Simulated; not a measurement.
Reactions of CH₈BNOSi, SMILES `B[Si](C)(N)O`.

Program: an electronic-structure code. Geometries: PBE0-D4/def2-TZVP. ΔE: electronic, gas phase. CCSD(T)/CBS adds triple-zeta CCSD(T) − MP2 to the extrapolated MP2 energy (def2 sets, frozen cores). This one scheme is used for every species. One conformer a species, not always the lowest.

```tsv
reaction	MP2/CBS(def2) (eV)	CCSD(T)/CBS(def2) (eV)
`B[Si](C)(N)O` + CH₃OH → `CO[Si](C)(N)O` + BH₃	-1.57	-1.50
`B[Si](C)(N)O` + `C[SiH2]S[SiH3]` → `BS[SiH2]C` + `C[Si](N)(O)[SiH3]`	-0.53	-0.55
`B[Si](C)(N)O` → `C[Si]N` + `BO`	1.11	1.01
`B[Si](C)(N)O` + `[SiH3]C1=C[SiH2]O1` → `BC1=C[SiH2]O1` + `C[Si](N)(O)[SiH3]`	-0.43	-0.45
`B[Si](C)(N)O` + orthosilicic acid → `BO[Si](O)(O)O` + `C[SiH](N)O`	-1.70	-1.65
`B[Si](C)(N)O` + `CCC(C)O` → `C[Si](C)(N)O` + `BCC(C)O`	-0.90	-0.83
`B[Si](C)(N)O` + `C=C1C[SiH]1[SiH3]` → `C[Si](N)(O)[SiH3]` + `B[SiH]1CC1=C`	-0.08	-0.08
```

Largest T1 diagnostic: 0.016, for `B[SiH]1CC1=C`.

Wall times of runs on species here: PBE0-D4/def2-TZVP vibrational analysis (14 runs), 3.5 s to 4.1 min each. They ran on 2 to 4 threads of various AMD EPYC, Arm Neoverse and Intel Xeon processors (where recorded). Some shared hosts; development build.
